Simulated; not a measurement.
`[CH3][Al]([NH2])[Cl]` + H₂ → `[CH3][AlH][Cl]` + NH₃  (hydrogenolysis of the Al–N bond)

Program: an electronic-structure code. Geometries: PBE0-D4/def2-TZVP. ΔE: electronic, gas phase. CBS: MP2 limit from def2 TZ/QZ plus the TZ coupled-cluster correction, frozen cores. This one scheme is used for every species. DFT in def2-TZVPP. B3LYP here is the variant with VWN-RPA as its local correlation; programs differ in this. HSE06 is defined as in plane-wave codes. One conformer a species, not always the lowest.

```csv
level,ΔE (kcal/mol),difference from CCSD(T)/CBS
LDA (SPW92),18.7,-0.4
PBE-D4,18.2,-0.9
revPBE-D4,18.6,-0.5
BLYP-D4,19.5,0.4
B97M-V,16.0,-3.1
B3LYP-D4,19.0,-0.1
r2SCANh-D4,19.7,0.6
r2SCAN0-D4,19.2,0.1
HSE06-D4,17.6,-1.5
BHLYP-D4,18.5,-0.6
CAM-B3LYP-D4,18.8,-0.3
ωB97X-V,18.1,-1.0
ωB97M-V,18.7,-0.4
B2PLYP,18.6,-0.5
PBE-QIDH,18.2,-0.9
PBE,17.1,-2.0
revPBE,16.3,-2.8
BLYP,17.4,-1.7
r2SCAN,19.7,0.6
B3LYP,17.4,-1.7
r2SCANh,19.4,0.3
r2SCAN0,18.9,-0.2
HSE06,16.8,-2.3
BHLYP,17.1,-2.0
CAM-B3LYP,17.9,-1.2
RPA@PBE/def2-TZVPP,17.7,-1.4
HF/def2-SVP,13.9,-5.2
MP2/def2-SVP,18.9,-0.2
CCSD/def2-SVP,16.6,-2.5
CCSD(T)/def2-SVP,17.1,-2.0
MP2/def2-TZVPP,20.4,1.3
SCS-MP2/def2-TZVPP,19.2,0.1
CCSD/def2-TZVPP,18.0,-1.1
CCSD(T)/def2-TZVPP,18.7,-0.4
HF/def2-QZVPP,15.1,-4.0
MP2/def2-QZVPP,20.7,1.6
SCS-MP2/def2-QZVPP,19.5,0.4
HF/CBS(def2),15.2,-3.9
MP2/CBS(def2),20.8,1.7
CCSD/CBS(def2),18.4,-0.7
CCSD(T)/CBS,19.1,0
```

Largest T1 diagnostic among the species: 0.009.

In def2-TZVPP, CCSD(T) changes the Hartree–Fock value by +3.7 kcal/mol (the triples alone add +0.7 kcal/mol) and MP2 changes it by +5.4 kcal/mol. The D4 term adds +1.6 kcal/mol with B3LYP and +0.9 kcal/mol with PBE0; it sums over pairs of atoms, weighted by their polarisabilities, and B3LYP, whose exchange is more repulsive, gets the larger term.

CCSD(T)/CBS has its own doubt, a few kJ/mol and more with outer-core shells, so smaller differences from it don't rank the levels.

Wall times of runs on species here (2 to 9 atoms): CCSD(T)/def2-SVP single point (4 runs), 0.1 to 2.9 s each; CAM-B3LYP-D4/def2-TZVPP single point (4 runs), 0.1 to 4.3 s each; B3LYP-D4/def2-TZVPP single point (4 runs), 0.1 to 6 s each; wB97X-V/def2-TZVPP single point (4 runs), 0.15 to 11 s each; CCSD(T)/def2-QZVPP single point (2 runs), 0.15 to 10 s each; PBE0-D4/def2-TZVP vibrational analysis (4 runs), 0.15 s to 2.3 min each. They ran on 2 threads of AMD EPYC 7R13 (where recorded). Some hosts were shared, and the program was a development build.
